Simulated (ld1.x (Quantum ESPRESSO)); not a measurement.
Building the PAW potential for manganese (Wu–Cohen, scalar-relativistic).

Input for ld1.x (Quantum ESPRESSO) 7.5:

```
&input
   title='Mn', zed=25., rel=1, dft='WC', iswitch=3,
   config='[Ar] 3d5 4s2 4p0',
   nld=3, rlderiv=3.55, eminld=-2.0, emaxld=5.0, deld=0.02
 /
 &inputp
   pseudotype=3, lpaw=.true., tm=.true., lloc=-1, rcloc=1.85,
   nlcc=.true., new_core_ps=.true.,
   which_augfun='PSQ', rmatch_augfun_nc=.true.,
   file_pseudopw='Mn.UPF', file_wfcaegen='ae.wfc', file_wfcncgen='nc.wfc', file_beta='beta', file_chi='chi', file_wfcusgen='us.wfc'
 /
6
4S  1  0   2.00   0.00  2.45  2.85  0.0
4S  1  0   0.00   0.30  2.45  2.85  0.0
4P  2  1   0.00   0.00  2.80  3.25  0.0
4P  2  1   0.00   0.95  2.80  3.25  0.0
3D  3  2   5.00   0.00  1.30  1.65  0.0
3D  3  2   0.00   2.70  1.30  1.65  0.0
 &test
   configts(1)='3d5 4s2 4p0'
 /
```

Command:

```bash
ld1.x < Mn.in > Mn.out
```

Resulting log (shortened: banner, matrices, multipoles, cross overlaps and the repeated all-electron block are left out):

```
Program LD1 v.7.5
     --------------------------- All-electron run ----------------------------

     Mn
     scalar relativistic calculation

     atomic number is 25.00
     dft =WC   lsd =0 sic =0 latt =0  beta=0.20 tr2=1.0E-14
     Exchange-correlation= WC
                           (   1   4  11   4   0   0   0)
     mesh =1187 r(mesh) = 100.09544 a.u. xmin = -7.00 dx = 0.01250
     1 Ry =  13.60569312 eV, c = 137.03599908

     n l     nl                  e(Ry)          e(Ha)          e(eV)
     1 0     1S 1( 2.00)      -472.4102      -236.2051     -6427.4679
     2 0     2S 1( 2.00)       -54.6487       -27.3244      -743.5336
     2 1     2P 1( 6.00)       -46.3193       -23.1597      -630.2068
     3 0     3S 1( 2.00)        -6.2972        -3.1486       -85.6776
     3 1     3P 1( 6.00)        -4.0068        -2.0034       -54.5154
     3 2     3D 1( 5.00)        -0.4999        -0.2500        -6.8017
     4 0     4S 1( 2.00)        -0.3776        -0.1888        -5.1379
     4 1     4P 1( 0.00)        -0.0980        -0.0490        -1.3337

     final scf error:  7.1E-15 reached in  30 iterations

     Etot =   -2315.797130 Ry,   -1157.898565 Ha,  -31508.025089 eV

     Ekin =    2341.330566 Ry,    1170.665283 Ha,   31855.425187 eV
     Encl =   -5529.321382 Ry,   -2764.660691 Ha,  -75230.249907 eV
     Eh   =     975.232509 Ry,     487.616254 Ha,   13268.714240 eV
     Exc  =    -103.038823 Ry,     -51.519412 Ha,   -1401.914609 eV

     normalization and overlap integrals

     s(1S/1S) =  1.000000  <r> =   0.0609  <r2> =    0.0050  r(max) =   0.0400
     s(2S/2S) =  1.000000  <r> =   0.2796  <r2> =    0.0924  r(max) =   0.2331
     s(2P/2P) =  1.000000  <r> =   0.2472  <r2> =    0.0751  r(max) =   0.1885
     s(3S/3S) =  1.000000  <r> =   0.8519  <r2> =    0.8382  r(max) =   0.7361
     s(3P/3P) =  1.000000  <r> =   0.9044  <r2> =    0.9657  r(max) =   0.7547
     s(3D/3D) =  1.000000  <r> =   1.2237  <r2> =    2.0291  r(max) =   0.7642
     s(4S/4S) =  1.000000  <r> =   3.0687  <r2> =   10.9374  r(max) =   2.5058
     s(4P/4P) =  1.000000  <r> =   4.4802  <r2> =   24.2010  r(max) =   3.3825

     ------------------------ End of All-electron run ------------------------

     --------------------- Generating PAW atomic setup --------------------

      Generating local potential from pseudized AE potential:
      Matching radius rcloc =   1.8500

      Local pseudo, rcloc= 1.833 Estimated cut-off energy=     7.34 Ry

      Computing core charge for nlcc:

       r > 1.08 : true rho core
      Core charge pseudized with two Bessel functions
      Integrated core pseudo-charge :  10.41
      Wfc-us  4S rcutus= 2.875  Estimated cut-off energy=     5.59 Ry
      Wfc-us  4S rcutus= 2.875  Estimated cut-off energy=     7.25 Ry
      Wfc-us  4P rcutus= 3.258  Estimated cut-off energy=     7.01 Ry
      Wfc-us  4P rcutus= 3.258  Estimated cut-off energy=    10.30 Ry
      Wfc-us  3D rcutus= 1.659  Estimated cut-off energy=    42.16 Ry
      Wfc-us  3D rcutus= 1.659  Estimated cut-off energy=    78.89 Ry

     Required augmentation: PSQ   radius:    3.250000

     Q pseudized with Bessel functions
     Expected ecutrho=     293.5556 due to l1=  2   l2=  2

     Estimated PAW energy = -122.888969 Ryd

     ------------------- End of pseudopotential generation -------------------

     Computing logarithmic derivative in   3.53387
     Computing logarithmic derivative in   3.53387
     Computing the partial wave expansion
     R is outside the sphere for l=    0 j= 0.00
     R is outside the sphere for l=    0 j= 0.00
     R is outside the sphere for l=    1 j= 0.00
     R is outside the sphere for l=    1 j= 0.00
     R is outside the sphere for l=    2 j= 0.00
     R is outside the sphere for l=    2 j= 0.00

     ---------------------- Testing the pseudopotential ----------------------

     Mn
     scalar relativistic calculation

     atomic number is 25.00   valence charge is  7.00
     dft = SLA  PW   WCX  PBC   lsd =0 sic =0 latt =0  beta=0.20 tr2=1.0E-14
     mesh =1187 r(mesh) = 100.09544 xmin = -7.00 dx = 0.01250

     n l     nl             e AE (Ry)        e PS (Ry)    De AE-PS (Ry)
     3 2     3D   1( 5.00)       -0.49991       -0.49992        0.00000
     1 0     4S   1( 2.00)       -0.37763       -0.37763        0.00000
     2 1     4P   1( 0.00)       -0.09803       -0.09803        0.00000

     eps = 1.6E-15  iter =  4

     Etot =   -2315.797130 Ry,   -1157.898565 Ha,  -31508.025089 eV
     Etotps =  -122.888976 Ry,     -61.444488 Ha,   -1671.989699 eV

     Ekin =      66.129195 Ry,      33.064597 Ha,     899.733528 eV
     Encl =    -113.937084 Ry,     -56.968542 Ha,   -1550.192996 eV
     Ehrt =      27.957731 Ry,      13.978866 Ha,     380.384311 eV
     Ecxc =    -103.038818 Ry,     -51.519409 Ha,   -1401.914542 eV
     (Ecc =     -19.481330 Ry,      -9.740665 Ha,    -265.056994 eV)

     ---------------------- End of pseudopotential test ----------------------
```

Generation and configuration tests took about 2.5 s on one core of a shared server CPU.

Transferability test of the new file with ld1.x, input:

```
&input
   title='Mn', zed=25., rel=1, dft='WC', iswitch=2,
   config='[Ar] 3d5 4s2 4p0'
 /
 &test
   file_pseudo='Mn.UPF', nconf=8,
   configts(1)='3d5 4s2 4p0',
   configts(2)='3d5 4s1 4p0',
   configts(3)='3d5 4s0 4p0',
   configts(4)='3d4 4s0 4p0',
   configts(5)='3d6 4s1 4p0',
   configts(6)='3d5 4s0 4p2',
   configts(7)='3d5.5 4s1.5 4p0',
   configts(8)='3d4 4s2 4p1'
 /
```

```bash
ld1.x < Mn.test.in > Mn.test.out
```

Pseudopotential blocks of its output, shortened (energy terms left out; the distinct warnings before each block abridged to one line each):

```
     ---------------------- Testing the pseudopotential ----------------------

     n l     nl             e AE (Ry)        e PS (Ry)    De AE-PS (Ry)
     3 2     3D   1( 5.00)       -0.49991       -0.49992        0.00000
     1 0     4S   1( 2.00)       -0.37763       -0.37763        0.00000
     2 1     4P   1( 0.00)       -0.09803       -0.09803        0.00000

     eps = 1.6E-15  iter =  4

     Etot =   -2315.797130 Ry,   -1157.898565 Ha,  -31508.025089 eV
     Etotps =  -122.888976 Ry,     -61.444488 Ha,   -1671.989699 eV

     ---------------------- End of pseudopotential test ----------------------

          ---------------------- Testing the pseudopotential ----------------------

     n l     nl             e AE (Ry)        e PS (Ry)    De AE-PS (Ry)
     3 2     3D   1( 5.00)       -1.09937       -1.09893       -0.00044
     1 0     4S   1( 1.00)       -0.87304       -0.87326        0.00022
     2 1     4P   1( 0.00)       -0.52408       -0.52416        0.00008

     eps = 4.9E-16  iter = 11

     Etot =   -2315.176349 Ry,   -1157.588175 Ha,  -31499.578936 eV
     Etotps =  -122.268075 Ry,     -61.134037 Ha,   -1663.541905 eV
     dEtot_ae =       0.620781 Ry
     dEtot_ps =       0.620901 Ry,   Delta E=      -0.000121 Ry

     ---------------------- End of pseudopotential test ----------------------

          ---------------------- Testing the pseudopotential ----------------------

     n l     nl             e AE (Ry)        e PS (Ry)    De AE-PS (Ry)
     3 2     3D   1( 5.00)       -1.78602       -1.78540       -0.00062
     1 0     4S   1( 0.00)       -1.41199       -1.41373        0.00174
     2 1     4P   1( 0.00)       -1.00547       -1.00640        0.00093

     eps = 8.3E-15  iter =  7

     Etot =   -2314.038677 Ry,   -1157.019338 Ha,  -31484.100111 eV
     Etotps =  -121.129458 Ry,     -60.564729 Ha,   -1648.050228 eV
     dEtot_ae =       1.758453 Ry
     dEtot_ps =       1.759519 Ry,   Delta E=      -0.001065 Ry

     ---------------------- End of pseudopotential test ----------------------

          Warning: n=3, l=2 expected 0 nodes, found 1
     ---------------------- Testing the pseudopotential ----------------------

     n l     nl             e AE (Ry)        e PS (Ry)    De AE-PS (Ry)
     3 2     3D   1( 4.00)       -3.02850       -3.08742        0.05892  !
     1 0     4S   1( 0.00)       -2.19850       -2.22316        0.02466  !
     2 1     4P   1( 0.00)       -1.70478       -1.71866        0.01388  !

     eps = 5.3E-16  iter = 10

     Etot =   -2311.649160 Ry,   -1155.824580 Ha,  -31451.589079 eV
     Etotps =  -118.715678 Ry,     -59.357839 Ha,   -1615.209087 eV
     dEtot_ae =       4.147970 Ry
     dEtot_ps =       4.173298 Ry,   Delta E=      -0.025328 Ry

     ---------------------- End of pseudopotential test ----------------------

          ---------------------- Testing the pseudopotential ----------------------

     n l     nl             e AE (Ry)        e PS (Ry)    De AE-PS (Ry)
     3 2     3D   1( 6.00)       -0.24920       -0.24399       -0.00521  !
     1 0     4S   1( 1.00)       -0.30396       -0.30697        0.00301
     2 1     4P   1( 0.00)       -0.06326       -0.06472        0.00145

     eps = 8.4E-15  iter = 21

     Etot =   -2315.823945 Ry,   -1157.911972 Ha,  -31508.389916 eV
     Etotps =  -122.910741 Ry,     -61.455370 Ha,   -1672.285823 eV
     dEtot_ae =      -0.026814 Ry
     dEtot_ps =      -0.021765 Ry,   Delta E=      -0.005050 Ry

     ---------------------- End of pseudopotential test ----------------------

          ---------------------- Testing the pseudopotential ----------------------

     n l     nl             e AE (Ry)        e PS (Ry)    De AE-PS (Ry)
     3 2     3D   1( 5.00)       -0.71386       -0.71344       -0.00043
     1 0     4S   1( 0.00)       -0.50695       -0.50727        0.00031
     2 1     4P   1( 2.00)       -0.20056       -0.20062        0.00006

     eps = 7.4E-15  iter = 12

     Etot =   -2315.208551 Ry,   -1157.604276 Ha,  -31500.017064 eV
     Etotps =  -122.300162 Ry,     -61.150081 Ha,   -1663.978470 eV
     dEtot_ae =       0.588579 Ry
     dEtot_ps =       0.588815 Ry,   Delta E=      -0.000236 Ry

     ---------------------- End of pseudopotential test ----------------------

          ---------------------- Testing the pseudopotential ----------------------

     n l     nl             e AE (Ry)        e PS (Ry)    De AE-PS (Ry)
     3 2     3D   1( 5.50)       -0.36165       -0.35710       -0.00456
     1 0     4S   1( 1.50)       -0.33844       -0.33932        0.00088
     2 1     4P   1( 0.00)       -0.07924       -0.07970        0.00046

     eps = 4.8E-15  iter = 14

     Etot =   -2315.832662 Ry,   -1157.916331 Ha,  -31508.508524 eV
     Etotps =  -122.923033 Ry,     -61.461517 Ha,   -1672.453070 eV
     dEtot_ae =      -0.035532 Ry
     dEtot_ps =      -0.034057 Ry,   Delta E=      -0.001475 Ry

     ---------------------- End of pseudopotential test ----------------------

          ---------------------- Testing the pseudopotential ----------------------

     n l     nl             e AE (Ry)        e PS (Ry)    De AE-PS (Ry)
     3 2     3D   1( 4.00)       -0.95604       -0.94480       -0.01123  !
     1 0     4S   1( 2.00)       -0.53002       -0.53374        0.00372
     2 1     4P   1( 1.00)       -0.19169       -0.19080       -0.00089

     eps = 7.3E-15  iter = 22

     Etot =   -2315.220448 Ry,   -1157.610224 Ha,  -31500.178932 eV
     Etotps =  -122.310262 Ry,     -61.155131 Ha,   -1664.115889 eV
     dEtot_ae =       0.576682 Ry
     dEtot_ps =       0.578714 Ry,   Delta E=      -0.002033 Ry

     ---------------------- End of pseudopotential test ----------------------
```
